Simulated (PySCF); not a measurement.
PySCF input (CCSD(T)/cc-pVDZ):

```python
from pyscf import gto, scf, mp, cc as ccmod

mol = gto.M(
    atom='''
    Al   -0.08487950   -0.01304734    0.03990889
    H     1.05809656   -0.36792410    1.15641379
    H     0.01896754    1.55260936   -0.42576253
    H     0.02636943   -1.01506980   -1.24946679
    ''',
    basis='cc-pvdz',
    charge=-1,
    spin=1,
    verbose=4,
)

mf = scf.UHF(mol)
mf.conv_tol = 1e-10
mf.max_cycle = 100
mf.kernel()
mo, _, stable, _ = mf.stability(return_status=True)
if not stable:
    mf.kernel(mf.make_rdm1(mo, mf.mo_occ))
mp2 = mp.MP2(mf, frozen=5).run()
cc = ccmod.CCSD(mf, frozen=5)
cc.max_cycle = 100
cc.kernel()
et = cc.ccsd_t()
print(f'E(CCSD(T)) = {cc.e_tot + et:.9f}')
```

Output:

```
PySCF version 2.14.0

[INPUT] verbose = 4
[INPUT] num. atoms = 4
[INPUT] num. electrons = 17
[INPUT] charge = -1
[INPUT] spin (= nelec alpha-beta = 2S) = 1
[INPUT] symmetry False subgroup None
[INPUT] Mole.unit = angstrom
[INPUT] Symbol           X                Y                Z      unit          X                Y                Z       unit  Magmom
[INPUT]  1 Al    -0.084879500000  -0.013047340000   0.039908890000 AA   -0.160399008590  -0.024655899254   0.075416872035 Bohr   0.0
[INPUT]  2 H      1.058096560000  -0.367924100000   1.156413790000 AA    1.999512711744  -0.695275783627   2.185305349770 Bohr   0.0
[INPUT]  3 H      0.018967540000   1.552609360000  -0.425762530000 AA    0.035843455857   2.934006468836  -0.804574575802 Bohr   0.0
[INPUT]  4 H      0.026369430000  -1.015069800000  -1.249466790000 AA    0.049831000761  -1.918203919317  -2.361150034839 Bohr   0.0

nuclear repulsion = 13.1978848145616
number of shells = 14
number of NR pGTOs = 62
number of NR cGTOs = 33
basis = cc-pvdz
ecp = {}

******** <class 'pyscf.scf.uhf.UHF'> ********
method = UHF
initial guess = minao
damping factor = 0
level_shift factor = 0
DIIS = <class 'pyscf.scf.diis.CDIIS'>
diis_start_cycle = 1
diis_space = 8
diis_damp = 0
SCF conv_tol = 1e-10
SCF conv_tol_grad = None
SCF max_cycles = 100
direct_scf = True
direct_scf_tol = 1e-13
number electrons alpha = 9  beta = 8
Set gradient conv threshold to 1e-05
init E= -243.200631303851
  alpha nocc = 9  HOMO = -0.0441304826850883  LUMO = 0.124898669519878
  beta  nocc = 8  HOMO = -0.316539936993999  LUMO = -0.0441304826850883

WARN: HOMO -0.0441304826850883 >= LUMO -0.0441304826850883

cycle= 1 E= -243.600553424021  delta_E= -0.4  |g|= 0.117  |ddm|= 0.994
  alpha nocc = 9  HOMO = -0.0160634085810942  LUMO = 0.342888603119149
  beta  nocc = 8  HOMO = -0.167771771025518  LUMO = 0.262324120970706
  HOMO = -0.0160634085811  LUMO = 0.262324120971  gap/eV = 7.57531
cycle= 2 E= -243.619280559509  delta_E= -0.0187  |g|= 0.0348  |ddm|= 0.239
  alpha nocc = 9  HOMO = -0.0348275917120717  LUMO = 0.33769503241515
  beta  nocc = 8  HOMO = -0.192557897955458  LUMO = 0.259598861942862
  HOMO = -0.0348275917121  LUMO = 0.259598861943  gap/eV = 8.01175
cycle= 3 E= -243.621536877347  delta_E= -0.00226  |g|= 0.00874  |ddm|= 0.0928
  alpha nocc = 9  HOMO = -0.0340230262395007  LUMO = 0.339394273257334
  beta  nocc = 8  HOMO = -0.189960280050382  LUMO = 0.263736420566575
  HOMO = -0.0340230262395  LUMO = 0.263736420567  gap/eV = 8.10245
cycle= 4 E= -243.621736005972  delta_E= -0.000199  |g|= 0.00367  |ddm|= 0.0262
  alpha nocc = 9  HOMO = -0.0350352286543538  LUMO = 0.339392383695273
  beta  nocc = 8  HOMO = -0.190844664421795  LUMO = 0.264156632332525
  HOMO = -0.0350352286544  LUMO = 0.264156632333  gap/eV = 8.14143
cycle= 5 E= -243.621776538254  delta_E= -4.05e-05  |g|= 0.00141  |ddm|= 0.0131
  alpha nocc = 9  HOMO = -0.0351598840071108  LUMO = 0.339383342826625
  beta  nocc = 8  HOMO = -0.191324945235429  LUMO = 0.264295867887988
  HOMO = -0.0351598840071  LUMO = 0.264295867888  gap/eV = 8.14861
cycle= 6 E= -243.621782600473  delta_E= -6.06e-06  |g|= 0.000409  |ddm|= 0.00547
  alpha nocc = 9  HOMO = -0.0351262948198809  LUMO = 0.339371963588899
  beta  nocc = 8  HOMO = -0.191441802842778  LUMO = 0.264286194053073
  HOMO = -0.0351262948199  LUMO = 0.264286194053  gap/eV = 8.14743
cycle= 7 E= -243.621783149309  delta_E= -5.49e-07  |g|= 0.000141  |ddm|= 0.00239
  alpha nocc = 9  HOMO = -0.0351105952435087  LUMO = 0.339366118962494
  beta  nocc = 8  HOMO = -0.191501888469535  LUMO = 0.264285820041279
  HOMO = -0.0351105952435  LUMO = 0.264285820041  gap/eV = 8.14699
cycle= 8 E= -243.621783221754  delta_E= -7.24e-08  |g|= 3.75e-05  |ddm|= 0.00131
  alpha nocc = 9  HOMO = -0.0351106199667863  LUMO = 0.339363636311132
  beta  nocc = 8  HOMO = -0.191517566922676  LUMO = 0.264285523916356
  HOMO = -0.0351106199668  LUMO = 0.264285523916  gap/eV = 8.14698
cycle= 9 E= -243.621783226175  delta_E= -4.42e-09  |g|= 5.86e-06  |ddm|= 0.000245
  alpha nocc = 9  HOMO = -0.0351100972615814  LUMO = 0.339363961098509
  beta  nocc = 8  HOMO = -0.191519119469869  LUMO = 0.264285317705365
  HOMO = -0.0351100972616  LUMO = 0.264285317705  gap/eV = 8.14696
cycle= 10 E= -243.62178322627  delta_E= -9.42e-11  |g|= 1.31e-06  |ddm|= 5.6e-05
  alpha nocc = 9  HOMO = -0.0351101229508539  LUMO = 0.339363953806433
  beta  nocc = 8  HOMO = -0.191519418273386  LUMO = 0.264285147764585
  HOMO = -0.0351101229509  LUMO = 0.264285147765  gap/eV = 8.14696
Extra cycle  E= -243.621783226273  delta_E= -3.13e-12  |g|= 5.94e-07  |ddm|= 9.03e-06
converged SCF energy = -243.621783226273  <S^2> = 0.75343061  2S+1 = 2.0034277
uhf_internal: lowest eigs of H = [0.2945588  0.29457928 0.37834159]
<class 'pyscf.scf.uhf.UHF'> wavefunction is stable in the internal stability analysis

******** <class 'pyscf.mp.ump2.UMP2'> ********
nocc = (np.int64(4), np.int64(3)), nmo = (28, 28)
frozen orbitals 5
E(UMP2) = -243.706166778945  E_corr = -0.0843835526723763
E(SCS-UMP2) = -243.716022422108  E_corr = -0.0942391958353371
E_corr(same-spin) = -0.00810123158251679
E_corr(oppo-spin) = -0.0762823210898596

******** <class 'pyscf.cc.uccsd.UCCSD'> ********
CC2 = 0
CCSD nocc = (np.int64(4), np.int64(3)), nmo = (28, 28)
frozen orbitals 5
max_cycle = 100
direct = 0
conv_tol = 1e-07
conv_tol_normt = 1e-06
diis_space = 6
diis_start_cycle = 0
diis_start_energy_diff = 1e+09
Init t2, MP2 energy = -0.0843835514410029
Init E_corr(UCCSD) = -0.0843835514415755
cycle = 1  E_corr(UCCSD) = -0.103066579956998  dE = -0.0186830285  norm(t1,t2) = 0.0556619
cycle = 2  E_corr(UCCSD) = -0.108003855192243  dE = -0.00493727524  norm(t1,t2) = 0.0210181
cycle = 3  E_corr(UCCSD) = -0.110630237126279  dE = -0.00262638193  norm(t1,t2) = 0.00999212
cycle = 4  E_corr(UCCSD) = -0.110482002786141  dE = 0.00014823434  norm(t1,t2) = 0.00259043
cycle = 5  E_corr(UCCSD) = -0.110478750033819  dE = 3.25275232e-06  norm(t1,t2) = 0.000653207
cycle = 6  E_corr(UCCSD) = -0.110483453360646  dE = -4.70332683e-06  norm(t1,t2) = 0.000253996
cycle = 7  E_corr(UCCSD) = -0.110483531937791  dE = -7.85771449e-08  norm(t1,t2) = 9.18999e-05
cycle = 8  E_corr(UCCSD) = -0.110484409347548  dE = -8.77409757e-07  norm(t1,t2) = 1.89761e-05
cycle = 9  E_corr(UCCSD) = -0.110484558935468  dE = -1.49587919e-07  norm(t1,t2) = 7.20644e-06
cycle = 10  E_corr(UCCSD) = -0.11048440128283  dE = 1.57652637e-07  norm(t1,t2) = 1.83643e-06
cycle = 11  E_corr(UCCSD) = -0.110484373704334  dE = 2.75784962e-08  norm(t1,t2) = 7.0344e-07
UCCSD converged
E(UCCSD) = -243.732267599977  E_corr = -0.1104843737043342
UCCSD(T) correction = -0.00171940664990264
E(CCSD(T)) = -243.733987007
```
